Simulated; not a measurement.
trans-[FeCl2(acac)2]- (C10H14Cl2FeO4⁻). Charge -1, multiplicity 4. Geometry PBE-D4/def2-SVP; atoms count from 1.

```csv
atom,x (Å),y (Å),z (Å)
Fe1,0.019,-0.008,-0.003
Cl2,-1.918,0.871,0.866
Cl3,1.952,-0.885,-0.876
O4,0.154,1.438,-1.246
C5,-0.004,1.405,-2.514
C6,0.498,2.646,-3.229
C7,-0.578,0.353,-3.256
C8,-1.079,-0.846,-2.677
C9,-1.656,-1.917,-3.594
O10,-1.082,-1.114,-1.443
H11,0.256,2.644,-4.310
H12,0.066,3.548,-2.751
H13,1.599,2.708,-3.100
H14,-0.645,0.475,-4.347
H15,-1.723,-1.601,-4.653
H16,-2.662,-2.210,-3.229
H17,-1.016,-2.822,-3.526
O18,-0.118,-1.452,1.243
C19,0.015,-1.409,2.514
C20,-0.505,-2.643,3.228
C21,0.576,-0.352,3.258
C22,1.089,0.842,2.679
C23,1.643,1.923,3.597
O24,1.115,1.098,1.443
H25,-0.273,-2.641,4.311
H26,-1.606,-2.692,3.091
H27,-0.080,-3.551,2.755
H28,0.621,-0.465,4.351
H29,1.704,1.611,4.658
H30,0.990,2.818,3.520
H31,2.648,2.228,3.240
```

Single mean-field runs in def2-TZVP are fitted with def2-universal-jkfit. The name describes the sextet; other states may take another shape. At PBE0-D4/def2-TZVP a sextet of charge -1 lies 0.82 eV below the quartet, each at its own geometry.

Estimate the Mulliken populations of the heavy atoms from the PBE0/def2-TZVP orbitals of the program.


| atom | charge (e) | spin (α − β) | d electrons |
| --- | --- | --- | --- |
| Fe1 | 0.59 | 3.03 | 6.20 |
| Cl2 | -0.51 | -0.04 | – |
| Cl3 | -0.51 | -0.04 | – |
| O4 | -0.31 | -0.03 | – |
| C5 | 0.43 | 0.00 | – |
| C6 | -0.39 | 0.00 | – |
| C7 | -0.48 | 0.01 | – |
| C8 | 0.41 | 0.00 | – |
| C9 | -0.40 | 0.01 | – |
| O10 | -0.36 | 0.05 | – |
| O18 | -0.31 | -0.03 | – |
| C19 | 0.43 | 0.00 | – |
| C20 | -0.39 | 0.00 | – |
| C21 | -0.47 | 0.01 | – |
| C22 | 0.41 | 0.00 | – |
| C23 | -0.40 | 0.01 | – |
| O24 | -0.36 | 0.05 | – |
Mulliken values depend strongly on the basis.

Where does the spin sit?

Summed by element: Fe 3.03, Cl -0.08, O 0.04, C 0.01, H 0.00, of 3 unpaired in all. Largest on single atoms: Fe1 3.03, O10 0.05, O24 0.05.

And the Mayer bond orders between heavy atoms (over 0.3)?

Fe1–Cl2 0.76 (2.30 Å); Fe1–Cl3 0.76 (2.30 Å); Fe1–O4 0.59 (1.91 Å); Fe1–O10 0.39 (2.12 Å); Fe1–O18 0.59 (1.91 Å); Fe1–O24 0.39 (2.12 Å); O4–C5 1.42 (1.28 Å); C5–C6 0.96 (1.52 Å); C5–C7 1.40 (1.41 Å); C7–C8 1.30 (1.42 Å); C8–C9 0.96 (1.52 Å); C8–O10 1.58 (1.26 Å); O18–C19 1.42 (1.28 Å); C19–C20 0.96 (1.52 Å); C19–C21 1.41 (1.41 Å); C21–C22 1.30 (1.42 Å); C22–C23 0.96 (1.52 Å); C22–O24 1.58 (1.26 Å).
